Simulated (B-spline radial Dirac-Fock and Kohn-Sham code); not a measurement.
# 6s photoionisation of Bh near threshold

System: atomic bohrium, [Rn] 5f14 6d5 7s2 (predicted ground configuration). The computed 6s threshold is 108.1 eV; without correlation, outer thresholds are uncertain by 1 to 2 eV. With an open shell the threshold is an average over the terms of the final ion.

These are calculated numbers from an atomic code on a B-spline grid; the model is a relativistic central-field model (Hartree-Slater potential of the initial state, Latter tail, multipole expansion of the photon field, Dirac-Fock thresholds). Interchannel coupling and autoionising resonances are not included, so magnitudes near threshold are approximate.

```
kinetic energy (eV)  σ (Mb)      β
                1.5   0.417   0.08
                1.9   0.411   0.08
                2.3   0.403   0.07
                2.9   0.394   0.06
                3.7   0.383   0.04
                4.6   0.370   0.03
                5.7   0.354   0.01
                7.2   0.336  -0.02
                9.0   0.316  -0.05
               11.2   0.294  -0.09
               14.0   0.270  -0.14
               17.5   0.244  -0.20
               21.9   0.218  -0.26
               27.4   0.195  -0.33
               34.2   0.169  -0.41
               42.8   0.144  -0.49
               53.5   0.121  -0.57
               66.9  0.0990  -0.64
               83.7  0.0796  -0.70
              104.7  0.0635  -0.73
              130.9  0.0504  -0.71
              163.6  0.0397  -0.65
              204.6  0.0311  -0.54
              255.8  0.0243  -0.38
              319.9  0.0188  -0.21
              400.0  0.0146  -0.03
```

The cross section shows no minimum in this range. It is largest at the lowest energy, 0.417 Mb. β ranges from -0.73 (at 104.7 eV) to 0.08.
